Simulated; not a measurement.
Values are calculated unless marked as measured or tabulated.
The gadolinium ion Gd3+, configuration [Xe] 4f7. Level of theory: Dirac Kohn-Sham, LDA (Slater exchange, Perdew-Wang correlation), spin-unpolarised, spherical densities, finite nucleus; open shells are shared between the two j in proportion to 2j + 1; Fermi nuclear charge, rms radius 5.1569 fm (a radial shooting solver on a logarithmic mesh with Libxc functionals).

Radial electron density D(r) = 4 pi r^2 rho(r):

```
   r/bohr * D(r) (the largest magnitude, 110, reaches the edge; | marks zero)
 0.002087 |      *
 0.002739 |         *
 0.003624 |              *
 0.004795 |                    *
 0.006345 |                           *
 0.008328 |                                  *
  0.01102 |                                        *
  0.01458 |                                           *
  0.01929 |                                          *
  0.02552 |                                      *
   0.0335 |                                      *
  0.04433 |                                             *
  0.05865 |                                                      *
   0.0776 |                                                      *
   0.1019 |                                             *
   0.1348 |                                          *
   0.1783 |                                                 *
   0.2359 |                                          *
   0.3097 |                        *
   0.4098 |                     *
   0.5422 |                        *
   0.7174 |                *
   0.9416 |        *
    1.246 |     *
    1.648 |  *
    2.181 |*
    2.863 *
    3.788 *
    5.012 *
```

D(r) has 4 maxima, at r = 0.0153, 0.0677, 0.189, 0.517 bohr, and minima at 0.0295, 0.123, 0.372 bohr, inside which lie 2.02, 11.15, 29.39 electrons.

Run time: the calculation behind this took 0.18 s (wall time) on one thread (processor not recorded).
